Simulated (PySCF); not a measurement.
Isomers of C6H10OSi, mass 126.050 u with the commonest isotopes. The calculation used CAM-B3LYP/def2-SVPD in PySCF (dipole) on a GFN2-xTB geometry, gas phase. One conformer each, none proved a minimum here; rigid rotors.

Question: Order these by radius of gyration √(Σ m r²/M), smallest first.
A. `[CH3:1][CH2:2][c:3]1[cH:4][cH:5][o:6][c:7]1[SiH3:8]` with C1–C2–C3–C4 -95°
B. `[CH2:1]=[CH:2]/[CH:3]=[CH:4]\[CH:5]=[CH:6]/[O:7][SiH3:8]` with C1–C2–C3–C4 180°, C3–C4–C5–C6 180°, C5–C6–O7–Si8 180°
C. `[CH3:1][C:2]#[C:3][Si@H:4]1[CH2:5][CH2:6][CH2:7][O:8]1` with C3–Si4–C5–C6 134°, Si4–C5–C6–C7 -33°, C5–C6–C7–O8 40°, C6–C7–O8–Si4 -26°

Answer: A (2.065 Å), C (2.343 Å), B (2.878 Å).

Question: Order these by out-of-plane moment Σ m c² = (Ia + Ib − Ic)/2, largest first.
A. `[CH2:1]=[CH:2]/[CH:3]=[CH:4]\[CH:5]=[CH:6]/[O:7][SiH3:8]` with C1–C2–C3–C4 180°, C3–C4–C5–C6 180°, C5–C6–O7–Si8 180°
B. `[CH3:1][C:2]#[C:3][Si@H:4]1[CH2:5][CH2:6][CH2:7][O:8]1` with C3–Si4–C5–C6 134°, Si4–C5–C6–C7 -33°, C5–C6–C7–O8 40°, C6–C7–O8–Si4 -26°
C. `[CH3:1][CH2:2][c:3]1[cH:4][cH:5][o:6][c:7]1[SiH3:8]` with C1–C2–C3–C4 -95°
D. `[CH3:1][CH2:2][c:3]1[cH:4][o:5][c:6]([SiH3:7])[cH:8]1` with C1–C2–C3–C4 91°

Answer: B (46.53 u·Å²), D (23.19 u·Å²), C (21.79 u·Å²), A (2.86 u·Å²).

Question: Order these by rotational constant C, smallest first.
A. `[CH3:1][C:2]#[C:3][Si@H:4]1[CH2:5][CH2:6][CH2:7][O:8]1` with C3–Si4–C5–C6 134°, Si4–C5–C6–C7 -33°, C5–C6–C7–O8 40°, C6–C7–O8–Si4 -26°
B. `[CH3:1][CH2:2][c:3]1[cH:4][cH:5][o:6][c:7]1[SiH3:8]` with C1–C2–C3–C4 -95°
C. `[CH2:1]=[CH:2]/[CH:3]=[CH:4]\[CH:5]=[CH:6]/[O:7][SiH3:8]` with C1–C2–C3–C4 180°, C3–C4–C5–C6 180°, C5–C6–O7–Si8 180°

Answer: C (485.4 MHz), A (783.0 MHz), B (980.3 MHz).

```json
{"SMILES": "CC#C[Si@H]1CCCO1", "point group": "C1", "Ia (u·Å²)": "120.24", "Ib (u·Å²)": "618.24", "Ic (u·Å²)": "645.42", "κ": "-0.98", "μa (D)": "0.82", "μb (D)": "1.32", "μc (D)": "1.04"}
{"SMILES": "CCc1ccoc1[SiH3]", "point group": "C1", "Ia (u·Å²)": "267.73", "Ib (u·Å²)": "291.37", "Ic (u·Å²)": "515.53", "κ": "0.66", "μa (D)": "1.20", "μb (D)": "0.06", "μc (D)": "0.17"}
{"SMILES": "CCc1coc([SiH3])c1", "point group": "C1", "Ia (u·Å²)": "105.38", "Ib (u·Å²)": "596.80", "Ic (u·Å²)": "655.80", "κ": "-0.96", "μa (D)": "1.19", "μb (D)": "0.50", "μc (D)": "0.22"}
{"SMILES": "C=C/C=C\\C=C/O[SiH3]", "point group": "Cs", "Ia (u·Å²)": "50.31", "Ib (u·Å²)": "996.50", "Ic (u·Å²)": "1041.09", "κ": "-1.00", "μa (D)": "1.40", "μb (D)": "0.70", "μc (D)": "0.00"}
```

Cost: 4 timed runs behind this (TDDFT CAM-B3LYP/def2-SVPD; inputs of 18 atoms) needed 79 s to 2 min of wall time each, on one thread of Arm Neoverse N1 or Arm Neoverse V2. The hosts were shared, so the times are rough.
